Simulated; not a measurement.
Task: Ac LXXXI, configuration [He] 2s2 2p5. All-electron calculation, Dirac Kohn-Sham, PBE, spin-unpolarised, spherical densities, point nucleus; open shells are shared between the two j in proportion to 2j + 1. Program: a radial shooting solver on a logarithmic mesh with Libxc functionals. Some entries of the table are withheld. Estimate them.

| orbital | occ. | eigenvalue (eV) | <r^2> (bohr^2) | <1/r> (bohr^-1) |
|---|---|---|---|---|
| 1s1/2 | 2 | -115585.9 | (1) | 116.2 |
| 2s1/2 | 2 | (2) | (3) | 29.73 |
| 2p1/2 | 1.66667 | (4) | 0.002817 | (5) |
| 2p3/2 | 3.33333 | (6) | 0.003894 | (7) |

Result: 
(1) 1s1/2 <r^2> (bohr^2): 0.0002858
(2) 2s1/2 eigenvalue (eV): -27710.14
(3) 2s1/2 <r^2> (bohr^2): 0.004087
(4) 2p1/2 eigenvalue (eV): -27155.86
(5) 2p1/2 <1/r> (bohr^-1): 29.55
(6) 2p3/2 eigenvalue (eV): -23752.36
(7) 2p3/2 <1/r> (bohr^-1): 22.40

Run time: the run behind this took 0.05 s (wall time) on one thread (processor not recorded).
